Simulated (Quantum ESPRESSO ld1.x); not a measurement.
Task: The mean radii <r> (bohr) of the occupied orbitals of an atom or ion are listed with their occupations. Calculated with ld1.x of Quantum ESPRESSO 7.5: scalar-relativistic Kohn-Sham, LDA (Slater exchange, Perdew-Wang correlation), spin-polarised, spherical densities, point nucleus.

| orbital | occ. | <r> |
|---|---|---|
| 1s down | 1 | 0.01237 |
| 1s up | 1 | 0.01237 |
| 2s up | 1 | 0.05192 |
| 2s down | 1 | 0.05192 |
| 2p up | 3 | 0.04937 |
| 2p down | 3 | 0.04937 |
| 3s up | 1 | 0.1342 |
| 3s down | 1 | 0.1342 |
| 3p up | 3 | 0.1401 |
| 3p down | 3 | 0.1401 |
| 3d up | 5 | 0.1279 |
| 3d down | 5 | 0.1279 |
| 4s up | 1 | 0.2888 |
| 4s down | 1 | 0.2888 |
| 4p up | 3 | 0.3142 |
| 4p down | 3 | 0.3142 |
| 4d up | 5 | 0.3249 |
| 4d down | 5 | 0.3248 |
| 4f up | 7 | 0.3157 |
| 4f down | 7 | 0.3157 |
| 5s up | 1 | 0.5886 |
| 5s down | 1 | 0.5880 |
| 5p up | 3 | 0.6673 |
| 5p down | 3 | 0.6664 |
| 5d up | 5 | 0.7738 |
| 5d down | 5 | 0.7730 |
| 6s up | 1 | 1.297 |
| 6s down | 1 | 1.304 |
| 6p up | 3 | 1.638 |
| 6p down | 3 | 1.656 |
| 5f up | 7 | 1.171 |
| 5f down | 3 | 1.197 |

Name the element and its charge. Open shells, if any, are filled with parallel spins first.

Result: Z = 98, californium, charge +2: Cf2+ in [Rn] 5f10. The 1s radius gives Z: for a bare nucleus <r> = (2 gamma + 1)/(2Z) with gamma = sqrt(1 - (Z/c)^2), 0.01223 bohr for Z = 98, and screening makes it slightly larger (0.01237 here). The occupations add up to 96, and the charge is Z minus that.

The calculation behind this needed 1.1 s (wall time) on one thread (processor not recorded).
